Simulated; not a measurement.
fac-Tb(sacac)3 (C15H21O3S3Tb). The state is a septet with charge 0. Geometry PBE-D4/def2-SVP.

| atom | x (Å) | y (Å) | z (Å) |
| --- | --- | --- | --- |
| C1 | 2.183 | -1.760 | -2.236 |
| C2 | 3.163 | -1.739 | -3.389 |
| C3 | 2.235 | -2.873 | -1.375 |
| C4 | 1.426 | -3.160 | -0.249 |
| C5 | 1.624 | -4.456 | 0.501 |
| C6 | -2.075 | 2.286 | -1.808 |
| C7 | -2.236 | 3.593 | -2.554 |
| C8 | -3.019 | 1.277 | -2.079 |
| C9 | -3.120 | -0.016 | -1.511 |
| C10 | -4.261 | -0.919 | -1.913 |
| C11 | 1.893 | 1.744 | 2.490 |
| C12 | 3.040 | 2.663 | 2.851 |
| C13 | 0.832 | 1.655 | 3.413 |
| C14 | -0.338 | 0.862 | 3.343 |
| C15 | -1.319 | 0.878 | 4.491 |
| O16 | 0.506 | -2.388 | 0.196 |
| O17 | -2.300 | -0.495 | -0.651 |
| O18 | -0.638 | 0.100 | 2.357 |
| S19 | 1.158 | -0.391 | -2.152 |
| S20 | -0.732 | 2.236 | -0.748 |
| S21 | 2.062 | 0.960 | 0.978 |
| Tb22 | -0.287 | -0.334 | 0.227 |
| H23 | 3.621 | -2.731 | -3.571 |
| H24 | 2.673 | -1.380 | -4.314 |
| H25 | 3.978 | -1.017 | -3.165 |
| H26 | 2.980 | -3.644 | -1.627 |
| H27 | 2.395 | -5.107 | 0.048 |
| H28 | 0.661 | -5.004 | 0.550 |
| H29 | 1.911 | -4.229 | 1.549 |
| H30 | -3.237 | 3.693 | -3.018 |
| H31 | -2.050 | 4.454 | -1.882 |
| H32 | -1.473 | 3.653 | -3.359 |
| H33 | -3.808 | 1.535 | -2.802 |
| H34 | -4.965 | -0.443 | -2.620 |
| H35 | -4.812 | -1.242 | -1.005 |
| H36 | -3.849 | -1.841 | -2.375 |
| H37 | 3.043 | 2.930 | 3.927 |
| H38 | 4.010 | 2.205 | 2.579 |
| H39 | 2.958 | 3.601 | 2.261 |
| H40 | 0.941 | 2.253 | 4.331 |
| H41 | -0.996 | 1.521 | 5.330 |
| H42 | -1.472 | -0.158 | 4.858 |
| H43 | -2.305 | 1.229 | 4.121 |

In the def2 sets Tb takes a core potential; there is no spin–orbit coupling. Single mean-field runs in def2-SVP, def2-TZVP are fitted with def2-universal-jkfit. With an open 4f shell the SCF may have ended on a state above the lowest.

(1) Estimate the α-spin orbital energies around the gap (eV) with PBE-D4/def2-TZVP, r2SCAN-D4/def2-TZVP, PBE0-D4/def2-SVP, PBE0-D4/def2-TZVP, r2SCAN0-D4/def2-TZVP.

Answers

(1) 
| orbital | PBE-D4/def2-TZVP | r2SCAN-D4/def2-TZVP | PBE0-D4/def2-SVP | PBE0-D4/def2-TZVP | r2SCAN0-D4/def2-TZVP |
| --- | --- | --- | --- | --- | --- |
| HOMO−5 | -5.51 | -5.70 | -6.56 | -6.63 | -6.77 |
| HOMO−4 | -5.37 | -5.55 | -6.41 | -6.46 | -6.61 |
| HOMO−3 | -5.36 | -5.55 | -6.41 | -6.46 | -6.61 |
| HOMO−2 | -5.27 | -5.47 | -6.19 | -6.27 | -6.40 |
| HOMO−1 | -5.26 | -5.47 | -6.17 | -6.24 | -6.36 |
| HOMO | -5.26 | -5.46 | -6.17 | -6.23 | -6.36 |
| LUMO | -2.86 | -2.76 | -1.99 | -2.11 | -2.05 |
| LUMO+1 | -2.63 | -2.52 | -1.74 | -1.84 | -1.78 |
| LUMO+2 | -2.62 | -2.52 | -1.74 | -1.83 | -1.77 |
| LUMO+3 | -0.83 | -0.07 | 0.32 | -0.01 | 0.48 |
| LUMO+4 | -0.21 | -0.05 | 0.84 | 0.66 | 0.79 |
| LUMO+5 | -0.21 | -0.05 | 0.84 | 0.66 | 0.79 |
| β HOMO | -4.20 | -3.95 | -6.17 | -6.24 | -6.37 |
| β LUMO | -3.28 | -2.76 | -1.98 | -2.10 | -2.04 |

Wall-clock times with 43 atoms in the input: PBE0-D4/def2-SVP single point, 20 s; r2SCAN-D4/def2-TZVP single point, 28 s; PBE0-D4/def2-TZVP single point, 28 s; PBE-D4/def2-TZVP single point, 34 s; r2SCAN0-D4/def2-TZVP single point, 44 s. They ran on one NVIDIA H100 GPU, with 2 threads of AMD EPYC 7R13. Launch command: `dft run in.yaml --threads 2 --pin off --events-out ev --progress --plain --max-ram 22528MiB --backend cuda --devices 0, --max-vram 18GiB`. The times give a sense of scale, and aren't a controlled comparison. The hosts and some GPUs were shared with other jobs. The program was a development build.
